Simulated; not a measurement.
Values are calculated unless marked as measured or tabulated.
Species: Pa3+. Configuration: [Rn] 5f2.

Level of theory: scalar-relativistic Kohn-Sham, SCAN, spin-polarised, spherical densities, finite nucleus; open shells are filled with parallel spins first (spin-orbit coupling, left out, can overturn this in heavy ions); meta-GGA in the generalised Kohn-Sham scheme; Fermi nuclear charge, rms radius 5.6995 fm (a radial shooting solver on a logarithmic mesh with Libxc functionals).

Energy parts (eV):
total: -739970.26
kinetic: 865368.18
electron-nucleus: -1866815.82
Hartree: 274091.70
exchange-correlation: -12614.33

Orbitals (lengths in bohr, moments of r in powers of bohr; r(max) is where P^2 peaks):
| orbital | occ. | eigenvalue (eV) | r(max) | <r^4> |
|---|---|---|---|---|
| 1s down | 1 | -113034.6 | 0.008288 | 2.079e-07 |
| 1s up | 1 | -113034.6 | 0.008288 | 2.079e-07 |
| 2s up | 1 | -21101.13 | 0.04909 | 0.00002858 |
| 2s down | 1 | -21101.12 | 0.04909 | 0.00002858 |
| 2p up | 3 | -17605.12 | 0.04184 | 0.00002575 |
| 2p down | 3 | -17605.11 | 0.04184 | 0.00002575 |
| 3s up | 1 | -5339.670 | 0.1388 | 0.001008 |
| 3s down | 1 | -5339.518 | 0.1388 | 0.001007 |
| 3p up | 3 | -4362.058 | 0.1413 | 0.001194 |
| 3p down | 3 | -4361.888 | 0.1413 | 0.001194 |
| 3d up | 5 | -3494.854 | 0.1157 | 0.0009240 |
| 3d down | 5 | -3494.708 | 0.1157 | 0.0009240 |
| 4s up | 1 | -1375.166 | 0.3096 | 0.02048 |
| 4s down | 1 | -1375.035 | 0.3096 | 0.02048 |
| 4p up | 3 | -1054.388 | 0.3301 | 0.02828 |
| 4p down | 3 | -1054.263 | 0.3301 | 0.02828 |
| 4d up | 5 | -724.4278 | 0.3335 | 0.03590 |
| 4d down | 5 | -724.2765 | 0.3335 | 0.03589 |
| 4f up | 7 | -374.1983 | 0.2912 | 0.04265 |
| 4f down | 7 | -373.9639 | 0.2912 | 0.04259 |
| 5s up | 1 | -320.6404 | 0.6469 | 0.3814 |
| 5s down | 1 | -320.2808 | 0.6469 | 0.3810 |
| 5p up | 3 | -222.5940 | 0.7184 | 0.6266 |
| 5p down | 3 | -222.0322 | 0.7176 | 0.6257 |
| 5d up | 5 | -117.0837 | 0.8136 | 1.326 |
| 5d down | 5 | -116.0903 | 0.8120 | 1.330 |
| 6s up | 1 | -68.7711 | 1.382 | 9.074 |
| 6s down | 1 | -68.1448 | 1.387 | 9.420 |
| 6p up | 3 | -44.9774 | 1.649 | 19.86 |
| 6p down | 3 | -44.3671 | 1.643 | 20.08 |
| 5f up | 2 | -24.5634 | 1.111 | 13.82 |

The highest occupied level is 5f up at -24.563 eV. For comparison, the ionisation energy in NIST's Atomic Spectra Database is 30.9 eV (semi-empirical). In exact Kohn-Sham theory the highest level is minus the ionisation energy, but local and semilocal functionals leave it too shallow, through self-interaction and a potential that decays too fast; potentials with the right tail come closer. The density falls to 0.001 e/bohr^3 at r = 3.62 bohr. The spin density at the nucleus is 14.43 e/bohr^3 (1s 0.09, 2s -0.70, 3s -4.21, 4s 3.20, 5s -6.43, 6s 22.47). Spin moment in Bohr magnetons: 2.

Empty levels of this run are not shown, since the potential may be unsettled where no density lies.

Time and hardware: the run behind this took 0.29 s on one thread (processor not recorded).
